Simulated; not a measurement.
The gradient vanishes at this geometry of Te3.

```xyz
3

Te     0.0000     0.0000    -2.6801
Te     0.0000     0.0000     0.0000
Te     0.0000     0.0000     2.6801
```
Charge 0, spin multiplicity 1.

Is this stationary point a minimum or a saddle point for PBE0-D3(BJ)/def2-TZVP with def2 ECPs, restricted as run? Give the evidence from the Hessian.

Saddle of order 2, 245i, 245i cm⁻¹. Modes (cm⁻¹): 245i, 245i, 162, 204. The lowest imaginary mode moves mainly Te2, Te1, Te3. Stepping along it and relaxing lowers the energy by 181.3 kJ/mol: the network is kept, and the end is a bent chain Te–Te–Te, SMILES [Te][Te][Te] (that point against this one: Te–Te 2.58 against 2.68 Å; sorted bond angles differing by up to 66°), and the point group is then C2v (minimum). The finite-difference Hessian keeps the D3 coordination weights fixed. Another start of this set ends 47.0 kJ/mol lower than the final point ([te]1[te][te]1; D3h). Spin–orbit coupling is left out, which matters for heavy atoms. The multiplicity was held at 1; other spin states were not compared, and one may lie lower.
